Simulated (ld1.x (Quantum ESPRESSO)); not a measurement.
BLYP ultrasoft dataset for Mg (Z = 12), scalar-relativistic all-electron reference.

- Element: Mg
- Generator: ld1.x (Quantum ESPRESSO) 7.5
- Type: ultrasoft
- Functional: BLYP
- Relativity: scalar-relativistic
- Frozen core: [He]
- Valence charge: 10
- Reference configuration: 2s2 2p6 3s2 3p0
- Partial waves: 2s (bound): rcut 1.10, rcutus 1.35 bohr; 3s (bound): rcut 1.10, rcutus 1.35 bohr; 2p (bound): rcut 1.35, rcutus 1.40 bohr; 3p (bound, empty): rcut 1.35, rcutus 1.40 bohr; 3d channel at -0.1 Ry: rc 1.70 bohr
- Local potential: the d channel
- Core correction: Bessel-smoothed model core inside 0.70 bohr
- Augmentation charge: built from norm-conserving waves at rcut, not smoothed further

(1) Is a potential produced?

Results:

(1) No. ld1.x (Quantum ESPRESSO) 7.5 stopped with "run_pseudo: Errors in PS-KS equation": the pseudo-atom solver did not find the valence states with the expected number of nodes, which is the usual sign of a ghost state. Before that it printed "Warning: n=2, l=0 expected 1 nodes, found 2".

Run time: the run behind this lasted 0.69 s of wall time on one thread (processor not recorded).
